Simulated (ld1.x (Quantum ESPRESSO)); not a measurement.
## Pb (Z = 82): RRKJ pseudisation with LDA (PZ), scalar-relativistic reference atom.

The input file (ld1.x (Quantum ESPRESSO) 7.5):

```
&input
   title='Pb', zed=82., rel=1, dft='PZ', iswitch=3,
   config='[Xe] 4f14 5d10 5f-2 6s1 6p3',
   nld=4, rlderiv=2.30, eminld=-8.0, emaxld=5.0, deld=0.04
 /
 &inputp
   pseudotype=2, tm=.false., rho0=0.01, lloc=0,
   nlcc=.false.,
   file_pseudopw='Pb.UPF', file_wfcaegen='ae.wfc', file_wfcncgen='nc.wfc', file_beta='beta', file_chi='chi'
 /
4
5P  2  1   6.00   0.00  1.30  1.30  0.0
5D  3  2  10.00   0.00  2.10  2.10  0.0
5F  4  3  -2.00   0.25  1.95  1.95  0.0
6S  1  0   1.00   0.00  1.45  1.45  0.0
 &test
   configts(1)='5p6 5d10 6s1 6p3'
 /
```

Command:

```bash
ld1.x < Pb.in > Pb.out
```

Resulting log (shortened: banner, matrices, multipoles, cross overlaps and the repeated all-electron block are left out):

```
Program LD1 v.7.5
     --------------------------- All-electron run ----------------------------

     Pb
     scalar relativistic calculation

     atomic number is 82.00
     dft =PZ   lsd =0 sic =0 latt =0  beta=0.20 tr2=1.0E-14
     Exchange-correlation= PZ
                           (   1   1   0   0   0   0   0)
     mesh =1281 r(mesh) =  98.81810 a.u. xmin = -7.00 dx = 0.01250
     1 Ry =  13.60569312 eV, c = 137.03599908

     n l     nl                  e(Ry)          e(Ha)          e(eV)
     1 0     1S 1( 2.00)     -6473.1107     -3236.5553    -88071.1572
     2 0     2S 1( 2.00)     -1157.9893      -578.9947    -15755.2474
     2 1     2P 1( 6.00)      -993.5331      -496.7666    -13517.7071
     3 0     3S 1( 2.00)      -278.0530      -139.0265     -3783.1042
     3 1     3P 1( 6.00)      -230.9138      -115.4569     -3141.7418
     4 0     4S 1( 2.00)       -62.9996       -31.4998      -857.1535
     4 1     4P 1( 6.00)       -47.5500       -23.7750      -646.9508
     3 2     3D 1(10.00)      -182.7970       -91.3985     -2487.0799
     5 0     5S 1( 2.00)       -10.7479        -5.3739      -146.2325
     5 1     5P 1( 6.00)        -6.4500        -3.2250       -87.7561
     4 2     4D 1(10.00)       -29.6766       -14.8383      -403.7700
     4 3     4F 1(14.00)        -9.9282        -4.9641      -135.0803
     5 2     5D 1(10.00)        -1.6885        -0.8442       -22.9725
     6 0     6S 1( 1.00)        -0.9878        -0.4939       -13.4393
     6 1     6P 1( 3.00)        -0.3244        -0.1622        -4.4143

     final scf error:  8.6E-15 reached in  25 iterations

     Etot =  -41740.751867 Ry,  -20870.375933 Ha, -567911.860619 eV

     Ekin =   47182.726369 Ry,   23591.363185 Ha,  641953.695686 eV
     Encl = -104240.760389 Ry,  -52120.380195 Ha,-1418267.796760 eV
     Eh   =   16067.570521 Ry,    8033.785260 Ha,  218610.433734 eV
     Exc  =    -750.288367 Ry,    -375.144184 Ha,  -10208.193279 eV

     normalization and overlap integrals

     s(1S/1S) =  1.000000  <r> =   0.0161  <r2> =    0.0004  r(max) =   0.0099
     s(2S/2S) =  1.000000  <r> =   0.0676  <r2> =    0.0054  r(max) =   0.0575
     s(2P/2P) =  1.000000  <r> =   0.0615  <r2> =    0.0046  r(max) =   0.0476
     s(3S/3S) =  1.000000  <r> =   0.1746  <r2> =    0.0349  r(max) =   0.1622
     s(3P/3P) =  1.000000  <r> =   0.1766  <r2> =    0.0362  r(max) =   0.1622
     s(4S/4S) =  1.000000  <r> =   0.3845  <r2> =    0.1668  r(max) =   0.3609
     s(4P/4P) =  1.000000  <r> =   0.4103  <r2> =    0.1912  r(max) =   0.3842
     s(3D/3D) =  1.000000  <r> =   0.1600  <r2> =    0.0299  r(max) =   0.1311
     s(5S/5S) =  1.000000  <r> =   0.8524  <r2> =    0.8142  r(max) =   0.7833
     s(5P/5P) =  1.000000  <r> =   0.9759  <r2> =    1.0747  r(max) =   0.8766
     s(4D/4D) =  1.000000  <r> =   0.4312  <r2> =    0.2146  r(max) =   0.3890
     s(4F/4F) =  1.000000  <r> =   0.4539  <r2> =    0.2467  r(max) =   0.3476
     s(5D/5D) =  1.000000  <r> =   1.2995  <r2> =    1.9663  r(max) =   1.0707
     s(6S/6S) =  1.000000  <r> =   2.2677  <r2> =    5.8318  r(max) =   1.9509
     s(6P/6P) =  1.000000  <r> =   3.2044  <r2> =   11.9034  r(max) =   2.5684

     ------------------------ End of All-electron run ------------------------

     --------------------- Generating NC pseudopotential ---------------------

      Generating local pot.: lloc=0, matching radius rcloc =   1.4500

      Wfc   5P  rcut= 1.308  Estimated cut-off energy=      106.64 Ry
      This function has    0 nodes for 0 < r <    1.308

      Wfc   5D  rcut= 2.103  Estimated cut-off energy=       54.16 Ry
      This function has    0 nodes for 0 < r <    2.103

      Wfc   5F  rcut= 1.951  Estimated cut-off energy=       74.42 Ry
      This function has    0 nodes for 0 < r <    1.951

     ------------------- End of pseudopotential generation -------------------

     Computing logarithmic derivative in   2.30954
     Computing logarithmic derivative in   2.30954
     Computing the partial wave expansion
       no projector for channel:   0
     R is outside the sphere for l=    1 j= 0.00
     R is outside the sphere for l=    2 j= 0.00
     R is outside the sphere for l=    3 j= 0.00

     ---------------------- Testing the pseudopotential ----------------------

     Pb
     scalar relativistic calculation

     atomic number is 82.00   valence charge is 20.00
     dft =PZ   lsd =0 sic =0 latt =0  beta=0.20 tr2=1.0E-14
     mesh =1281 r(mesh) =  98.81810 xmin = -7.00 dx = 0.01250

     n l     nl             e AE (Ry)        e PS (Ry)    De AE-PS (Ry)
     2 1     5P   1( 6.00)       -6.44995       -6.44995        0.00000
     3 2     5D   1(10.00)       -1.68845       -1.68845        0.00000
     1 0     6S   1( 1.00)       -0.98777       -0.98775       -0.00002
     3 1     6P   1( 3.00)       -0.32444       -0.26078       -0.06366  !

     eps = 9.7E-16  iter = 21

     Etot =  -41740.751867 Ry,  -20870.375933 Ha, -567911.860619 eV
     Etotps =  -292.608776 Ry,    -146.304388 Ha,   -3981.145210 eV

     Ekin =     104.738083 Ry,      52.369042 Ha,    1425.034220 eV
     Encl =    -387.100791 Ry,    -193.550395 Ha,   -5266.774564 eV
     Ehrt =     243.268726 Ry,     121.634363 Ha,    3309.839630 eV
     Ecxc =     -25.607464 Ry,     -12.803732 Ha,    -348.407291 eV
     Epseu=    -227.907331 Ry,    -113.953665 Ha,   -3100.837206 eV

     ---------------------- End of pseudopotential test ----------------------
```

Generation and configuration tests took about 3 s on one core of a shared server CPU.
